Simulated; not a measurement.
C2H4OSi, SMILES `C=C[Si]O` (charge 0, multiplicity 1).

Cartesian coordinates (Å):
```xyz
8

C     -1.4957     0.0618    -0.2404
C     -0.2385     0.2212     0.1822
Si     1.0187    -1.0516    -0.4167
O      2.4153    -0.5224     0.2986
H     -1.7609    -0.7668    -0.8960
H     -2.3106     0.7273     0.0332
H     -0.0198     1.0668     0.8383
H      2.3915     0.2638     0.8512
```
Charge 0, multiplicity 1.

### Question
Give the natural occupations of the active orbitals, the CASSCF energy and the corrected energy for the program with frozen-core SC-NEVPT2@CASSCF(2e,2o)/cc-pVTZ // PBE0-D3(BJ)/def2-TZVP.

### Answer

| Quantity | Value |
|---|---|
| natural occupations | 1.92, 0.08 |
| CASSCF energy | -441.9405 Ha |
| corrected energy | -442.5795 Ha |
